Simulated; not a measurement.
Results of a calculation; reference values are marked as such.
Neutral flerovium, configuration [Rn] 5f14 6d10 7s2 7p2 (a chosen configuration; the ground configuration is not known).

Level of theory: Dirac Kohn-Sham, PBE, spin-unpolarised, spherical densities, finite nucleus; open shells are shared between the two j in proportion to 2j + 1; Fermi nuclear charge, rms radius 6.1 fm (estimated from 0.836 A^(1/3) + 0.57 fm) (a radial shooting solver on a logarithmic mesh with Libxc functionals).

Energy parts (hartree):
| part | energy |
|---|---|
| total | -49746.0489 |
| kinetic | 72517.5102 |
| electron-nucleus | -139148.3561 |
| Hartree | 17614.3431 |
| exchange-correlation | -729.5461 |

Orbitals (lengths in bohr, moments of r in powers of bohr; r(max) is where P^2 peaks):
| orbital | occ. | eigenvalue (hartree) | r(max) | <1/r> |
|---|---|---|---|---|
| 1s1/2 | 2 | -7383.669 | 0.005021 | 194.8 |
| 2s1/2 | 2 | -1513.490 | 0.03342 | 52.58 |
| 2p1/2 | 2 | -1478.534 | 0.02144 | 53.62 |
| 2p3/2 | 4 | -1037.054 | 0.03385 | 29.37 |
| 3s1/2 | 2 | -407.1981 | 0.09661 | 18.30 |
| 3p1/2 | 2 | -389.2582 | 0.08752 | 18.45 |
| 3p3/2 | 4 | -282.2032 | 0.1115 | 12.00 |
| 3d3/2 | 4 | -253.2981 | 0.08411 | 11.90 |
| 3d5/2 | 6 | -235.4439 | 0.08990 | 10.98 |
| 4s1/2 | 2 | -117.3445 | 0.2142 | 7.752 |
| 4p1/2 | 2 | -108.3708 | 0.2081 | 7.708 |
| 4p3/2 | 4 | -77.69711 | 0.2518 | 5.523 |
| 4d3/2 | 4 | -63.58261 | 0.2377 | 5.355 |
| 4d5/2 | 6 | -58.72998 | 0.2488 | 5.027 |
| 4f5/2 | 6 | -40.23336 | 0.2028 | 4.816 |
| 4f7/2 | 8 | -38.79745 | 0.2075 | 4.694 |
| 5s1/2 | 2 | -30.98619 | 0.4259 | 3.580 |
| 5p1/2 | 2 | -26.90878 | 0.4287 | 3.488 |
| 5p3/2 | 4 | -18.02123 | 0.5100 | 2.642 |
| 5d3/2 | 4 | -12.04187 | 0.5255 | 2.442 |
| 5d5/2 | 6 | -10.79966 | 0.5479 | 2.306 |
| 6s1/2 | 2 | -5.89786 | 0.8381 | 1.605 |
| 6p1/2 | 2 | -4.38653 | 0.8757 | 1.497 |
| 5f5/2 | 6 | -3.70881 | 0.5840 | 1.949 |
| 5f7/2 | 8 | -3.43798 | 0.5960 | 1.898 |
| 6p3/2 | 4 | -2.45675 | 1.067 | 1.132 |
| 6d3/2 | 4 | -0.71702 | 1.257 | 0.8761 |
| 7s1/2 | 2 | -0.55995 | 1.893 | 0.5960 |
| 6d5/2 | 6 | -0.55848 | 1.333 | 0.8095 |
| 7p1/2 | 0.666667 | -0.24349 | 2.208 | 0.4767 |
| 7p3/2 | 1.33333 | -0.09269 | 3.100 | 0.3154 |

The highest occupied level is 7p3/2 at -2.522 eV. The density falls to 0.001 e/bohr^3 at r = 4.79 bohr. The electron density at the nucleus is 4.196e+07 e/bohr^3.

The run behind this needed 0.32 s of wall time on one thread (processor not recorded).
